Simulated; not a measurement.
Species: sum formula ReO2H2, charge 0, multiplicity 4. The spin state was set by rule; other spins were not relaxed. SMILES: [OH][Re][OH]

Atoms: Re1, O2, H3, O4, H5. Bonds: Re1-O2, Re1-O4, O2-H3, O4-H5.

Optimised bond lengths (Å) and angles (degrees) at several levels: PBE/def2-TZVP with the program; r2SCAN/def2-TZVP with the program; MP2/def2-TZVP with the program.

```tsv
coordinate	PBE/def2-TZVP	r2SCAN/def2-TZVP	MP2/def2-TZVP
Re1-O2	1.884	1.880	1.874
O2-H3	0.974	0.965	0.967
O2-Re1-O4	169.4	175.5	172.8
Re1-O2-H3	124.3	126.8	124.8
```
